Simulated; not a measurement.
Reaction (formal exchange of groups at the Si–C bond): `C[SiH2][CH2][AlH][SH]` + `BB` → `BB[SiH2]C` + `[CH3][AlH][SH]`

Gas-phase electronic energies from the program, PBE0-D4/def2-TZVP geometries. CBS: MP2 limit from def2 TZ/QZ plus the TZ coupled-cluster correction, frozen cores. This one scheme is used for every species. DFT in def2-TZVPP. One conformer a species, not always the lowest.

`C[SiH2][CH2][AlH][SH]`:

Cartesian coordinates in Å:
```
C -1.008 0.296 -1.611
Si 0.628 0.713 -0.801
C 0.469 0.784 1.058
Al -0.331 -0.804 1.846
S 0.394 -2.780 1.256
H -1.352 -0.699 -1.316
H -1.779 1.021 -1.334
H -0.918 0.304 -2.700
H 1.630 -0.336 -1.156
H 1.135 2.004 -1.350
H 1.473 0.913 1.481
H -0.118 1.662 1.349
H -1.520 -0.793 2.889
H 1.297 -2.285 0.390
```

`BB`:

```xyz
6

B    -0.345    0.458    0.578
B     0.345   -0.457   -0.578
H    -0.859    1.515    0.335
H    -0.373    0.116    1.728
H    -0.272   -1.284   -1.192
H     1.504   -0.347   -0.871
```

`BB[SiH2]C`:

Cartesian coordinates in Å:
```
B -2.432 -0.440 0.076
B -0.967 -0.829 -0.449
Si 0.565 -0.051 0.631
C 1.843 0.777 -0.468
H -2.995 -1.047 0.946
H -2.977 0.563 -0.303
H -0.641 -1.510 -1.378
H 1.168 -1.218 1.344
H 0.117 0.909 1.680
H 2.230 0.073 -1.208
H 2.680 1.147 0.129
H 1.408 1.626 -1.001
```

`[CH3][AlH][SH]`:

```xyz
8

C     0.008    1.367    0.054
Al    0.302   -0.552    0.142
S    -1.214   -1.873   -0.722
H    -0.021    1.801    1.059
H    -0.926    1.624   -0.451
H     0.827    1.862   -0.477
H     1.573   -1.233    0.800
H    -0.547   -2.995   -0.404
```

```
             level  ΔE (kJ/mol)  difference from CCSD(T)/CBS
            PBE-D4          3.2                        -15.4
           PBE0-D4         10.0                         -8.6
           ωB97X-V         17.2                         -1.4
            r2SCAN          7.8                        -10.8
              PBE0          4.7                        -13.9
    MP2/def2-TZVPP         25.1                          6.5
SCS-MP2/def2-TZVPP         24.3                          5.7
   CCSD/def2-TZVPP         18.0                         -0.6
CCSD(T)/def2-TZVPP         17.8                         -0.8
      HF/CBS(def2)         21.4                          2.8
       CCSD(T)/CBS         18.6                            0
```

Largest T1 diagnostic among the species: 0.013.

From PBE to PBE0 (25 % exact exchange), in def2-TZVPP and without D4, ΔE moves by +7.3 kJ/mol. The D4 term adds +9.2 kJ/mol with B3LYP and +5.4 kJ/mol with PBE0; it sums over pairs of atoms, weighted by their polarisabilities, and B3LYP, whose exchange is more repulsive, gets the larger term.

B3LYP here is the variant with VWN-RPA as its local correlation; programs differ in this.

CCSD(T)/CBS has its own doubt, a few kJ/mol and more with outer-core shells, so smaller differences from it don't rank the levels.

Wall-clock times of runs on species here (6 to 14 atoms): PBE0-D4/def2-TZVPP single point (4 runs), 0.75 to 5.5 s each on 2 to 4 threads; PBE-D4/def2-TZVPP single point (4 runs), 0.8 to 4 s each on 2 to 4 threads; wB97X-V/def2-TZVPP single point (4 runs), 2.5 to 14 s each on 2 to 4 threads; PBE0-D4/def2-TZVP relaxation (4 runs), 2.6 s to 2 min each on 2 to 4 threads; PBE0-D4/def2-TZVP vibrational analysis (3 runs), 17 s to 3.5 min each on 2 threads; CCSD(T)/def2-TZVPP single point (4 runs), 2.3 s to 16 min each on 2 to 4 threads. The processor was Arm Neoverse V1 (where recorded). Some hosts were shared with other jobs. The program was a development build.
